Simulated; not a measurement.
Two members of one family (Series SiMe2X2), computed with an electronic-structure code in the gas phase. The two geometries come from different levels. Binding counts from free atoms in the multiplicity of their measured ground term, without zero-point energy. The structures are stationary points that may keep the symmetry of their start.

First: SiEt2Me2 (singlet, charge 0, B3LYP-D4/def2-SVP geometry).

Cartesian coordinates in Å:
```
Si 0.1026 0.2966 -0.2860
C 1.8880 0.1785 0.3439
C 2.3275 -1.2161 0.8125
H 2.0068 0.9084 1.1664
H 2.5543 0.5339 -0.4638
H 3.3736 -1.2272 1.1595
H 1.7047 -1.5793 1.6471
H 2.2464 -1.9608 0.0020
C -1.0911 -0.2142 1.0983
C -2.5822 -0.0660 0.7597
H -0.8473 0.3828 1.9965
H -0.8706 -1.2634 1.3711
H -3.2306 -0.3914 1.5896
H -2.8440 0.9814 0.5337
H -2.8599 -0.6659 -0.1232
C -0.1267 -0.8528 -1.7711
H 0.5877 -0.6092 -2.5761
H -1.1436 -0.7670 -2.1909
H 0.0301 -1.9077 -1.4912
C -0.2517 2.0774 -0.8113
H -0.1676 2.7694 0.0444
H -1.2672 2.1801 -1.2276
H 0.4609 2.4124 -1.5834
```

```json
{"level": "PBE-D4/def2-SVP", "HOMO (eV)": "-6.35", "LUMO (eV)": "0.62", "gap (eV)": "6.97", "binding per atom (eV)": "4.07"}
{"level": "PBE-D4/def2-TZVP", "HOMO (eV)": "-6.41", "LUMO (eV)": "0.09", "gap (eV)": "6.50", "binding per atom (eV)": "4.05"}
{"level": "r2SCAN-D4/def2-TZVP", "HOMO (eV)": "-6.66", "LUMO (eV)": "0.78", "gap (eV)": "7.45", "binding per atom (eV)": "4.01"}
{"level": "r2SCANh-D4/def2-TZVP", "HOMO (eV)": "-7.13", "LUMO (eV)": "1.00", "gap (eV)": "8.13", "binding per atom (eV)": "4.00"}
{"level": "CAM-B3LYP-D4/def2-TZVP", "HOMO (eV)": "-9.06", "LUMO (eV)": "1.60", "gap (eV)": "10.67", "binding per atom (eV)": "4.02"}
```

Second: SiMe2(OiPr)2 (singlet, charge 0, r2SCAN-D4/def2-SVP geometry).

```tsv
atom	x (Å)	y (Å)	z (Å)
Si1	0.932	-0.283	0.414
C2	1.241	-1.472	1.819
H3	2.198	-1.997	1.661
H4	0.450	-2.237	1.873
H5	1.299	-0.964	2.795
C6	2.245	1.044	0.338
H7	3.228	0.606	0.096
H8	2.342	1.582	1.296
H9	2.007	1.784	-0.442
O10	-0.587	0.411	0.522
C11	-1.391	0.612	1.677
C12	-2.821	0.828	1.210
C13	-0.864	1.785	2.494
H14	-1.359	-0.301	2.308
H15	-2.876	1.728	0.577
H16	-3.502	0.957	2.066
H17	-3.161	-0.031	0.615
H18	0.161	1.594	2.849
H19	-0.847	2.697	1.875
H20	-1.498	1.972	3.376
O21	0.943	-1.161	-0.999
C22	0.067	-1.020	-2.115
C23	0.382	-2.151	-3.078
C24	0.218	0.353	-2.756
H25	-0.977	-1.125	-1.759
H26	1.419	-2.060	-3.442
H27	-0.297	-2.133	-3.944
H28	0.282	-3.123	-2.571
H29	-0.069	1.144	-2.045
H30	1.262	0.516	-3.069
H31	-0.430	0.446	-3.643
```

What does the change do? Estimate second minus first.


| level | Δ HOMO (eV) | Δ LUMO (eV) | Δ gap (eV) | Δ binding per atom (eV) |
| --- | --- | --- | --- | --- |
| PBE-D4/def2-SVP | 0.54 | -0.09 | -0.62 | 0.17 |
| PBE-D4/def2-TZVP | 0.44 | -0.06 | -0.49 | 0.17 |
| r2SCAN-D4/def2-TZVP | 0.39 | -0.09 | -0.49 | 0.15 |
| r2SCANh-D4/def2-TZVP | 0.32 | -0.08 | -0.40 | 0.14 |
| CAM-B3LYP-D4/def2-TZVP | 0.23 | -0.03 | -0.26 | 0.15 |

Time and hardware: 22 timed runs behind this (inputs of 23 to 31 atoms) took 4.6 s to 2.4 min of wall time each (median 12 s), on 2 to 4 threads of AMD EPYC 7R13 or Intel Xeon at 2.5 GHz, plus one NVIDIA H100 GPU for 11 of the runs. Among them: r2SCANh-D4/def2-TZVP single point (3 runs, 23 to 31 atoms), 5.5 to 33 s each on 2 to 4 threads, plus one NVIDIA H100 GPU for 2 of the runs; PBE-D4/def2-TZVP single point (6 runs, 23 to 31 atoms), 6 to 90 s each on 2 to 4 threads, plus one NVIDIA H100 GPU for 3 of the runs; r2SCAN-D4/def2-SVP relaxation (31 atoms), 36 s on one NVIDIA H100 GPU, with 2 threads; B3LYP-D4/def2-SVP relaxation (23 atoms), 62 s on 4 threads. The times give a sense of scale, and aren't a controlled comparison. The hosts and some GPUs were shared, and the program was a development build.
